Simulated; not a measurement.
Reactions of C₂H₂STe, SMILES `SC#C[TeH]`.

Gas-phase electronic energies from the program, PBE0-D4/def2-TZVP geometries. CBS: MP2 limit from def2 TZ/QZ plus the TZ coupled-cluster correction, frozen cores. This one scheme is used for every species. DFT in def2-TZVPP. Elements past krypton have def2 core potentials. For As, Te outer-core shells are correlated without core-valence functions, which leaves a few kJ/mol of doubt a bond. Scalar relativity is left out up to krypton. One conformer a species, not always the lowest.

```
                                           reaction  r2SCAN-D4 (kJ/mol)
        `SC#C[TeH]` + `CCF` → `CC(F)[TeH]` + `C#CS`                  32
              `SC#C[TeH]` + H–F → `FC#C[TeH]` + H₂S                 106
   `SC#C[TeH]` + `N[AsH2]` → `N[AsH][TeH]` + `C#CS`                 -84
              `SC#C[TeH]` + PH₃ → `P[TeH]` + `C#CS`                 -45
`SC#C[TeH]` + `C[SiH2]O` → `O[SiH2]C[TeH]` + `C#CS`                  18
        `SC#C[TeH]` + `C#CF` → `FC#C[TeH]` + `C#CS`                  13
      `SC#C[TeH]` + `C=NCF` → `C=NC[TeH]` + `FC#CS`                 100
```

Give the CCSD(T)/CBS values in the same order. (An estimate is asked.)

Computed: 27, 112, -83, -49, 6, 9, 102 kJ/mol.

Largest T1 diagnostic: 0.013, for `SC#C[TeH]`.

Wall times of runs on species here (2 to 10 atoms): PBE0-D4/def2-TZVPP single point (17 runs), 0.15 to 6.5 s each; PBE0-D4/def2-TZVP vibrational analysis (15 runs), 1.2 s to 2.2 min each. They ran on 2 to 4 threads of various AMD EPYC, Arm Neoverse and Intel Xeon processors (where recorded). Some hosts were shared with other jobs. The program was a development build.
